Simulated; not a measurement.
All-electron atom: Sb4+ in [Ar] 3d10 4s2 4p5.5 4d10 5s1.5 (fractional occupations, a model configuration).

Calculated with a radial shooting solver on a logarithmic mesh with Libxc functionals: scalar-relativistic Kohn-Sham, exchange-only B88, spin-polarised, spherical densities, point nucleus; open shells are filled with parallel spins first (spin-orbit coupling, left out, can overturn this in heavy ions).

Energy parts (eV):
| part | energy |
|---|---|
| total | -176179.273 |
| kinetic | 184341.325 |
| electron-nucleus | -424011.972 |
| Hartree | 68030.106 |
| exchange | -4538.733 |

Orbitals (lengths in bohr, moments of r in powers of bohr; r(max) is where P^2 peaks):
orbital,occ.,eigenvalue (eV),<r>,<r^4>,r(max),<r^2>
1s up,1,-30359.04,0.02842,3.124e-06,0.01835,0.001094
1s down,1,-30358.85,0.02842,3.124e-06,0.01835,0.001094
2s up,1,-4659.757,0.1226,0.0005396,0.1037,0.01773
2s down,1,-4659.647,0.1226,0.0005396,0.1037,0.01773
2p up,3,-4188.566,0.1071,0.0003886,0.08303,0.01400
2p down,3,-4188.402,0.1071,0.0003886,0.08303,0.01400
3s up,1,-950.9824,0.3306,0.02377,0.2999,0.1249
3s down,1,-950.8000,0.3305,0.02376,0.2999,0.1249
3p up,3,-797.3937,0.3287,0.02508,0.2934,0.1254
3p down,3,-797.1907,0.3287,0.02506,0.2934,0.1254
3d up,5,-562.9086,0.3054,0.02248,0.2442,0.1106
3d down,5,-562.7064,0.3053,0.02245,0.2442,0.1105
4s up,1,-194.5560,0.7873,0.7251,0.7212,0.7005
4s down,1,-193.8082,0.7874,0.7258,0.7213,0.7008
4p up,3,-147.2435,0.8461,1.019,0.7599,0.8162
4p down,2.5,-146.5149,0.8463,1.020,0.7601,0.8165
4d up,5,-78.1312,1.001,2.351,0.8391,1.172
4d down,5,-77.4274,1.000,2.343,0.8396,1.171
5s up,1,-50.6046,1.931,24.93,1.758,4.167
5s down,0.5,-49.7358,1.934,25.21,1.756,4.181
5p up,0,-39.5485,2.207,43.09,1.996,5.452
5p down,0,-38.7076,2.218,44.28,1.999,5.513

The highest occupied level is 5s down at -49.736 eV. The density falls to 0.001 e/bohr^3 at r = 3.23 bohr. Spin moment in Bohr magnetons: 1. Summed over all electrons, <r^2> = 26.09 bohr^2, which gives a Langevin (diamagnetic) susceptibility term of -20.7 x 10^-6 cm^3/mol.

Cost: the calculation behind this needed 0.22 s on one thread (processor not recorded).
